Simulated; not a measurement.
Total energies of CH3Cl2NSn.

Z-matrix (Å, degrees):
```
Sn
Cl 1 2.421
Cl 1 2.410 2 99.4
N 1 2.372 2 86.5 3 -82.9
C 4 1.262 1 127.3 2 -10.3
H 4 1.017 1 117.2 2 162.2
H 5 1.089 4 118.4 1 -5.1
H 5 1.090 4 122.3 1 173.8
```

Charge 0, multiplicity 1. Correlated methods include outer-core shells of Sn, which these sets cover unevenly. Sn takes the def2 core potential. The bonds changed during the relaxation, so this is another structure than the one it started from. The structure was optimised at the PBE0-D4/def2-TZVP level. Basis def2-TZVPP.

RPA on PBE orbitals: Hartree–Fock energy of these orbitals -1226.52923 Eh, correlation -1.63534 Eh (frozen core).

```json
{"functional": "LDA (SPW92)", "energy without D4 (Eh)": "-1225.42002", "D4 term (kJ/mol)": "–"}
{"functional": "PBE", "energy without D4 (Eh)": "-1229.05050", "D4 term (kJ/mol)": "-25.5"}
{"functional": "revPBE", "energy without D4 (Eh)": "-1229.39403", "D4 term (kJ/mol)": "-64.4"}
{"functional": "BLYP", "energy without D4 (Eh)": "-1229.45995", "D4 term (kJ/mol)": "-54.1"}
{"functional": "r2SCAN", "energy without D4 (Eh)": "-1229.51123", "D4 term (kJ/mol)": "-6.0"}
{"functional": "B97M-V", "energy without D4 (Eh)": "-1229.29847", "D4 term (kJ/mol)": "–"}
{"functional": "PBE0", "energy without D4 (Eh)": "-1229.13394", "D4 term (kJ/mol)": "-21.9"}
{"functional": "B3LYP", "energy without D4 (Eh)": "-1229.65239", "D4 term (kJ/mol)": "-41.6"}
{"functional": "r2SCANh", "energy without D4 (Eh)": "-1229.49033", "D4 term (kJ/mol)": "-6.5"}
{"functional": "r2SCAN0", "energy without D4 (Eh)": "-1229.46038", "D4 term (kJ/mol)": "-7.3"}
{"functional": "HSE06 (plane-wave form)", "energy without D4 (Eh)": "-1229.11214", "D4 term (kJ/mol)": "-20.8"}
{"functional": "BHLYP", "energy without D4 (Eh)": "-1229.41742", "D4 term (kJ/mol)": "-36.7"}
{"functional": "CAM-B3LYP", "energy without D4 (Eh)": "-1229.50924", "D4 term (kJ/mol)": "-22.9"}
{"functional": "LC-ωPBE", "energy without D4 (Eh)": "-1229.25125", "D4 term (kJ/mol)": "–"}
{"functional": "ωB97X-V", "energy without D4 (Eh)": "-1229.35643", "D4 term (kJ/mol)": "–"}
{"functional": "ωB97M-V", "energy without D4 (Eh)": "-1229.41588", "D4 term (kJ/mol)": "–"}
{"functional": "B2PLYP", "energy without D4 (Eh)": "-1229.00126", "D4 term (kJ/mol)": "–"}
{"functional": "PBE-QIDH", "energy without D4 (Eh)": "-1228.75357", "D4 term (kJ/mol)": "–"}
```

B3LYP takes the VWN-RPA correlation (the form of Gaussian; ORCA's B3LYP/G). HSE06 is the plane-wave form, built on full-range PBE exchange. The double hybrids freeze the cores in their second-order part.

LC-ωPBE has ω = 0.4 bohr⁻¹.

Wall-clock times of runs on this molecule (8 atoms): LC-wPBE/def2-TZVPP single point, 1.9 s; PBE0-D4/def2-TZVPP single point, 2.4 s; wB97X-V/def2-TZVPP single point, 4.6 s; wB97M-V/def2-TZVPP single point, 7 s; PBE0-D4/def2-TZVP relaxation, 29 s; PBE0-D4/def2-TZVP vibrational analysis, 96 s. They ran on 4 threads of Intel Xeon Platinum 8488C. The hosts were shared, so the times are rough. The program was a development build.
